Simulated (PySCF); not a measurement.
A species of formula C5H5F3 has this rotational fingerprint, computed with PySCF, PBE0-D3(BJ)/def2-SVP geometry optimisation, gas phase:

| Quantity | Value |
| --- | --- |
| Rotational constants | A = 3278, B = 1119, C = 857.5 MHz |
| Dipole components | \|μa\| = 0.83 D, \|μb\| = 0.91 D, \|μc\| = 0.93 D |
| Inertial defect | -16.40 u·Å² |
| κ | -0.78 |

Task: Which candidate fits, each taken in the one conformer that was computed?
A. `[F:1][C:2]([F:3])=[C:4]([F:5])[CH:6]1[CH2:7][CH2:8]1` with C2–C4–C6–C7 148°
B. `CC=C=CC(F)(F)F`
C. `CCC#CC(F)(F)F`
D. `FC(F)(F)[C@]12C[C@H]1C2`
E. `[F:1]/[CH:2]=[C:3](/[CH:4]=[CH:5]/[F:6])[CH2:7][F:8]` with C2–C3–C4–C5 173°, C2–C3–C7–F8 -127°
F. `CC#CCC(F)(F)F`

Result: E. It is F/C=C(/C=C/F)CF, an asymmetric top, point group C1. The candidates at the same level (rigid rotor, commonest isotopes):

```json
{"SMILES": "CC#CCC(F)(F)F", "A (MHz)": "4846", "B (MHz)": "969.8", "C (MHz)": "951.9", "μa (D)": "2.02", "μb (D)": "1.16", "μc (D)": "0.00", "Δ (u·Å²)": "-94.48", "point group": "–", "rotor": "–"}
{"SMILES": "CCC#CC(F)(F)F", "A (MHz)": "4589", "B (MHz)": "872.8", "C (MHz)": "849.7", "μa (D)": "3.45", "μb (D)": "0.39", "μc (D)": "0.00", "Δ (u·Å²)": "-94.34", "point group": "C1", "rotor": "near-prolate asymmetric top"}
{"SMILES": "F/C=C(/C=C/F)CF", "A (MHz)": "3278", "B (MHz)": "1119", "C (MHz)": "857.5", "μa (D)": "0.83", "μb (D)": "0.91", "μc (D)": "0.93", "Δ (u·Å²)": "-16.40", "point group": "C1", "rotor": "asymmetric top"}
{"SMILES": "CC=C=CC(F)(F)F", "A (MHz)": "4581", "B (MHz)": "1006", "C (MHz)": "986.1", "μa (D)": "2.86", "μb (D)": "0.53", "μc (D)": "0.52", "Δ (u·Å²)": "-99.99", "point group": "C1", "rotor": "near-prolate asymmetric top"}
{"SMILES": "FC(F)(F)[C@]12C[C@H]1C2", "A (MHz)": "3518", "B (MHz)": "1789", "C (MHz)": "1614", "μa (D)": "1.97", "μb (D)": "0.00", "μc (D)": "0.28", "Δ (u·Å²)": "-113.07", "point group": "Cs", "rotor": "asymmetric top"}
{"SMILES": "FC(F)=C(F)C1CC1", "A (MHz)": "4032", "B (MHz)": "1336", "C (MHz)": "1089", "μa (D)": "1.58", "μb (D)": "1.01", "μc (D)": "0.01", "Δ (u·Å²)": "-39.70", "point group": "near Cs", "rotor": "asymmetric top"}
```

`FC(F)=C(F)C1CC1` has C 27 % too high; `FC(F)(F)[C@]12C[C@H]1C2` has C 88 % too high; `CC=C=CC(F)(F)F` has A 40 % too high; `CCC#CC(F)(F)F` has A 40 % too high; `CC#CCC(F)(F)F` has A 48 % too high. No structure here is proved a minimum.

Timing: 6 timed runs behind this (PBE0-D3(BJ)/def2-SVP geometry optimisation; inputs of 13 atoms) took 37 s to 2.7 min of wall time each (median 57 s), on one thread of Arm Neoverse V1 or Arm Neoverse V2 (where recorded). Some hosts were shared, so the times are rough.
